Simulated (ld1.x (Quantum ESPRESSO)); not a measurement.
## Transferability test, RRKJ potential for polonium

- Element: Po
- Generator: ld1.x (Quantum ESPRESSO) 7.5
- Type: norm-conserving RRKJ (Kleinman–Bylander form)
- Functional: PBEsol
- Relativity: scalar-relativistic
- Frozen core: [Xe] 4f14
- Valence charge: 16
- Reference configuration: 5d10 6s2 6p4
- Partial waves: 6s (bound): rc 2.40 bohr; 6p (bound): rc 1.90 bohr; 5d (bound): rc 1.95 bohr
- Local potential: all-electron potential smoothed inside 1.80 bohr (lloc = -2)
- Core correction: Bessel-smoothed model core inside 1.30 bohr
- rho0: 0.01

Energies are relative to the spin-unpolarised reference configuration 5d10 6s2 6p4; without spin polarisation the order of configurations can differ from experiment.

| valence configuration | charge | ΔE all-electron (eV) | error AE − PS (meV) |
| --- | --- | --- | --- |
| 5d10 6s2 6p3 | +1 | 9.247 | -0.7 |
| 5d10 6s2 6p2 | +2 | 26.297 | +3.4 |
| 5d10 6s2 6p4.3 | -0.3 | -1.392 | +0.8 |
| 5d10 6s1 6p5 | 0 | 11.492 | -7.4 |
| 5d10 6s1 6p4 | +1 | 21.438 | +4.3 |

Question: What are ΔE and the potential's error for 5d10 6s2 6p1?

Answer: ΔE = 51.863 eV all-electron; the error (AE − PS) is +6.2 meV.

Question: What are ΔE and the potential's error for 5d10 6s2 6p3.5?

Answer: ΔE = 3.702 eV all-electron; the error (AE − PS) is -0.9 meV.

Levels in the configuration 5d10 6s2 6p2:

| level | all-electron (eV) | pseudo (eV) |
| --- | --- | --- |
| 5d | -51.477 | -51.301 |
| 6s | -34.071 | -34.026 |
| 6p | -21.217 | -21.201 |

The run behind this took 1.4 s of wall time on one thread (processor not recorded).
